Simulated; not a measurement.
A set of 12 reactions (redistribution), with CCSD(T)/CBS values in kJ/mol:

```json
{"reaction": "`CC(C)[O][AlH][Cl]` + `CC(C)[Si]O` → `CC(C)[O][Al]([Cl])[CH](C)C` + `O[SiH]`", "ΔE": "15.6"}
{"reaction": "`C[O][Al]([SH])[SH]` + `[F][MgH]` → `C[O][AlH][SH]` + `[F][Mg][SH]`", "ΔE": "-16.7"}
{"reaction": "`[SiH3]S[SiH2]Cl` + `C[O][In]([CH3])[NH2]` → `CO[SiH2]S[SiH3]` + `[CH3][In]([NH2])[Cl]`", "ΔE": "-101.9"}
{"reaction": "`[OH][Ta](=[S])([Cl])[Cl]` + `F[SiH](Cl)C[SiH3]` → `[S]=[Ta]([Cl])([Cl])[Cl]` + `O[SiH](F)C[SiH3]`", "ΔE": "-15.5"}
{"reaction": "`F[CH]1[CH2][Al]1[SiH3]` + `CC[SiH](O)F` → `[OH][Al]1[CH2][CH]1F` + `CC[SiH](F)[SiH3]`", "ΔE": "10.6"}
{"reaction": "`CBB(C)F` + `C=C[SiH2][GeH3]` → `CBBC` + `C=C[SiH](F)[GeH3]`", "ΔE": "7.3"}
{"reaction": "`BOB[SiH2][AlH2]` + `[F][GeH2][CH2][SiH3]` → `[AlH2][SiH2]BC[SiH3]` + `B[O][GeH2][F]`", "ΔE": "45.7"}
{"reaction": "`NB(N)Cl` + `C[CH2][GeH3]` → `CB(N)N` + `Cl[CH2][GeH3]`", "ΔE": "111.7"}
{"reaction": "`C=C=[N][SbH2]` + `B[SiH2]CS` → `SC[SiH2][SbH2]` + `BN=C=C`", "ΔE": "-183.8"}
{"reaction": "`F[SiH2]OC[SiH3]` + `Cl[SiH2][SbH2]` → `F[SiH2][SbH2]` + `[SiH3]CO[SiH2]Cl`", "ΔE": "13.5"}
{"reaction": "`O[Si]1(Cl)CO1` + `NB(O)CO` → `N[Si]1(Cl)CO1` + `OCB(O)O`", "ΔE": "-9.7"}
{"reaction": "`C[Si](C)(F)[SeH]` + `FB[SiH2][SiH3]` → `C[Si](C)(F)BF` + `[SiH3][SiH2][SeH]`", "ΔE": "21.6"}
```

Calculated with an electronic-structure code (gas phase, PBE0-D4/def2-TZVP geometries, no zero-point term in ΔE). CCSD(T)/CBS adds triple-zeta CCSD(T) − MP2 to the extrapolated MP2 energy (def2 sets, frozen cores). This one scheme is used for every species. Functionals use def2-TZVPP. B3LYP here is the variant with VWN-RPA as its local correlation; programs differ in this. Elements past krypton have def2 core potentials. For Ge, In, Mg, Sb, Se, Ta outer-core shells are correlated without core-valence functions, which leaves a few kJ/mol of doubt a bond. Scalar relativity is left out up to krypton. Each species was taken in one conformer, which may not be the lowest.

**Question.** Give the mean, mean absolute and largest difference (level minus CCSD(T)/CBS, kJ/mol) for: PBE0-D4, ωB97X-V, ωB97M-V, B2PLYP, PBE, r2SCAN, B3LYP, HF/def2-TZVPP, MP2/def2-TZVPP, SCS-MP2/def2-TZVPP, HF/def2-QZVPP, MP2/def2-QZVPP, SCS-MP2/def2-QZVPP, HF/CBS(def2). (Estimate.)

**Answer.** Computed: 
```
             level  mean  mean absolute  largest
           PBE0-D4   0.5            3.3    -13.0
           ωB97X-V   1.1            2.8     10.6
           ωB97M-V   0.3            2.1      7.1
            B2PLYP  -0.6            1.5     -4.4
               PBE   1.2            4.7    -14.6
            r2SCAN   0.3            2.9    -11.6
             B3LYP  -0.5            3.2      8.7
     HF/def2-TZVPP  -0.8            6.4    -27.7
    MP2/def2-TZVPP  -0.9            3.1     -9.7
SCS-MP2/def2-TZVPP  -0.6            3.0      8.4
     HF/def2-QZVPP  -1.2            6.6    -27.5
    MP2/def2-QZVPP  -1.3            2.7     -9.8
SCS-MP2/def2-QZVPP  -1.0            2.5      6.4
      HF/CBS(def2)  -1.2            6.6    -27.5
```

The largest T1 diagnostic in the set is 0.020, for `[OH][Ta](=[S])([Cl])[Cl]` (customary mark 0.02).

CCSD(T)/CBS is a level of theory with its own doubt, and the functionals carry their triple-zeta basis error, so these figures describe this set and don't rank the functionals.

Wall-clock times of runs on species here (3 to 23 atoms): PBE0-D4/def2-TZVPP single point (48 runs), 0.3 to 12 s each on 2 to 6 threads, plus one NVIDIA H100 GPU for 5 of the runs; B97M-V/def2-TZVPP single point (33 runs), 1.1 to 25 s each on 2 to 6 threads, plus one NVIDIA H100 GPU for 4 of the runs; wB97M-V/def2-TZVPP single point (48 runs), 1.2 to 35 s each on 2 to 6 threads, plus one NVIDIA H100 GPU for 5 of the runs; MP2/def2-QZVPP single point (43 runs), 4.8 to 50 s each on 2 to 6 threads, plus one NVIDIA H100 GPU for 6 of the runs; PBE0-D4/def2-TZVP relaxation (48 runs), 2.1 s to 3.7 min each on 2 to 6 threads, plus one NVIDIA H100 GPU for 7 of the runs; PBE0-D4/def2-TZVP vibrational analysis (32 runs), 5.5 s to 5.2 min each on 2 to 4 threads, plus one NVIDIA H100 GPU for 4 of the runs. They ran on various AMD EPYC, Arm Neoverse and Intel Xeon processors (where recorded). Some hosts and some GPUs were shared, so the times are rough. The program was a development build.
